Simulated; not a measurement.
Values are calculated unless marked as measured or tabulated.
Initial-state core-level shifts of neutral uranium when its valence configuration changes from [Rn] 5f3 6d1 7s2. Code: a radial shooting solver on a logarithmic mesh with Libxc functionals. Model: Dirac Kohn-Sham, PBE, spin-unpolarised, spherical densities, point nucleus; open shells fill j = l - 1/2 first. Shifts are changes of the shell-averaged eigenvalues in eV (positive: less bound).

\begin{tabular}{lrrrr}
valence & 2s & 3s & 4d & 6p \\ \hline
5f3 6d3 & +1.631 & +1.596 & +1.597 & +1.589 \\
5f3 6d2 7s1 & +0.934 & +0.914 & +0.914 & +0.896 \\
5f2 6d2 7s2 & -4.399 & -4.754 & -4.680 & -2.015 \\
5f3 7s2 7p1 & -2.191 & -2.163 & -2.163 & -2.086 \\
5f4 7s2 & +3.635 & +3.902 & +3.864 & +1.852 \\
5f2 6d1 7s2 7p1 & -6.805 & -7.140 & -7.060 & -4.205 \\
5f4 6d1 7s1 & +4.165 & +4.404 & +4.369 & +2.462 \\
5f3 6d1 7s1.5 7p0.5 & -0.514 & -0.512 & -0.514 & -0.517 \\
5f3 6d1 7s1 7p1 & -1.008 & -1.005 & -1.007 & -1.011 \\
\end{tabular}

Run times: 10 timed runs behind this took 0.21 to 0.33 s of wall time each (median 0.22 s), on one thread (processor not recorded).
